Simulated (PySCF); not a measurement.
This PySCF input asks for the NMR shieldings of `InChI=1S/C2H3.CH4S.CH3.Ga/c2*1-2;;/h1H,2H2;2H,1H3;1H3;/q;;;+1/p-1`; the geometry comes from GFN2-xTB.

```python
import basis_set_exchange as bse
import numpy as np
from pyscf import gto, dft
from pyscf.prop import nmr

atoms = """
C     3.168376   -0.612249   -0.339513
C     1.995565   -1.233767   -0.342939
Ga    0.217227   -0.256492   -0.276409
C    -0.098114    1.773325   -0.329533
S    -1.528060   -1.682606   -0.133770
C    -2.948488   -0.523464   -0.024848
H     3.241443    0.467419   -0.311960
H     4.113676   -1.141122   -0.364099
H     1.975371   -2.324344   -0.368920
H    -0.756858    2.045512   -1.159604
H     0.850937    2.293803   -0.466539
H    -0.552911    2.135049    0.597042
H    -2.601902    0.508956    0.006509
H    -3.581342   -0.680823   -0.893004
H    -3.499336   -0.761210    0.880022
"""
names = dict.fromkeys(["C", "Ga", "S", "H"], "pcSseg-1")
basis = {el: gto.basis.parse(bse.get_basis(n, elements=[el], fmt="nwchem")) for el, n in names.items()}
mol = gto.M(atom=atoms, basis=basis, charge=0, verbose=0)
mf = dft.RKS(mol, xc="PBE0")
mf.grids.level = 2
mf.grids.alignment = dft.numint.BLKSIZE   # the property module wants whole blocks of grid points
mf.conv_tol = 1e-9
mf.kernel()

calc = nmr.RKS(mf)   # GIAO
C = mf.mo_coeff
Co = C[:, mf.mo_occ > 0]
resp = mf.gen_response(singlet=True, hermi=2)
def vind(x):   # induced exchange potential for any number of trial vectors
    d = np.einsum("pi,xij,qj->xpq", C, 2 * x.reshape(-1, C.shape[1], Co.shape[1]), Co, optimize=True)
    return np.einsum("xpq,pi,qj->xij", resp(d - d.transpose(0, 2, 1)), C, Co, optimize=True).ravel()
mo1, _ = nmr.rhf.solve_mo1(calc, with_cphf=vind)
sigma = calc.kernel(mo1)
for i, s in enumerate(sigma):   # ppm
    print("%2d %-2s %9.2f" % (i, mol.atom_pure_symbol(i), np.trace(s) / 3))
```

Question: Give the expected output.

Answer: 
```
 0 C      43.15
 1 C      31.32
 2 Ga   1195.53
 3 C     191.82
 4 S     534.60
 5 C     170.68
 6 H      25.45
 7 H      25.00
 8 H      24.62
 9 H      31.16
10 H      30.80
11 H      31.18
12 H      29.28
13 H      29.30
14 H      29.32
```

These numbers come from an equivalent density-fitted implementation of the same equations, which agrees with the script to about 0.01 ppm for H and up to a few tenths of a ppm for heavy atoms, so last digits may differ.

Relativistic effects, spin–orbit coupling among them, are left out; they matter for Ga and for the light atoms bonded to it.

Size and cost of the density-fitted run: 178 basis functions, 32 s wall time on 1 thread of an Arm Neoverse V1, shared host; peak memory 0.77 GiB.
